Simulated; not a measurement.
Reactions of C$_{2}$H$_{8}$BNO (`COBCN`).

Program: an electronic-structure code. Geometries: PBE0-D4/def2-TZVP. ΔE: electronic, gas phase. CBS: MP2 limit from def2 TZ/QZ plus the TZ coupled-cluster correction, frozen cores. This one scheme is used for every species. Double bonds are as drawn, so ΔE can hold a change between cis and trans. Functionals use def2-TZVPP. Elements past krypton have def2 core potentials. For Cd, Ge, Se, Te outer-core shells are correlated without core-valence functions, which leaves a few kJ/mol of doubt a bond. Scalar relativity is left out up to krypton. Each species was taken in one conformer, which may not be the lowest.

| reaction | PBE0-D4 (kcal/mol) | CCSD(T)/CBS(def2) (kcal/mol) |
| --- | --- | --- |
| `COBCN` + `C[N](C)[Cd][SH]` → `C[S][Cd][N](C)C` + `NCBO` | -10.3 | -9.9 |
| `COBCN` + `CC[SiH2]F` → `CBOC` + `NCC[SiH2]F` | -4.9 | -5.1 |
| `COBCN` + `[OH][GeH3]` → `NC[O][GeH3]` + `BOC` | 12.1 | 12.2 |
| `COBCN` + `[F][Al]1[CH2][O]1` → `NCBF` + `C[O][Al]1[CH2][O]1` | 10.0 | 11.2 |
| `COBCN` + `CB(O)S` → `NCBO` + `COB(C)S` | -4.8 | -4.7 |
| `COBCN` + `[CH3][Al]([OH])[OH]` → `CBCN` + `C[O][Al]([OH])[OH]` | 4.0 | 3.4 |
| `COBCN` + `[SeH][SiH2][TeH]` → `NCB[TeH]` + `CO[SiH2][SeH]` | 12.0 | 9.9 |
| `COBCN` + `CBS` → `CBSCN` + `BOC` | 6.8 | 6.9 |
| `COBCN` + `F/C=C/C(F)=C\F` → `NCB/C=C/F` + `CO/C(F)=C/F` | 33.9 | 35.6 |
| `COBCN` + `BSBC` → `CBBOC` + `BSCN` | 32.7 | 33.8 |

Largest T1 diagnostic: 0.015, for `[F][Al]1[CH2][O]1`.

Wall times of runs on species here (6 to 15 atoms): PBE0-D4/def2-TZVPP single point (29 runs), 0.4 to 3.6 s each on 2 to 4 threads, plus one NVIDIA H100 GPU for 2 of the runs; PBE0-D4/def2-TZVP vibrational analysis (20 runs), 11 s to 3.1 min each on 2 to 4 threads, plus one NVIDIA H100 GPU for 2 of the runs. They ran on various AMD EPYC, Arm Neoverse and Intel Xeon processors (where recorded). Some hosts and some GPUs were shared, and the program was a development build.
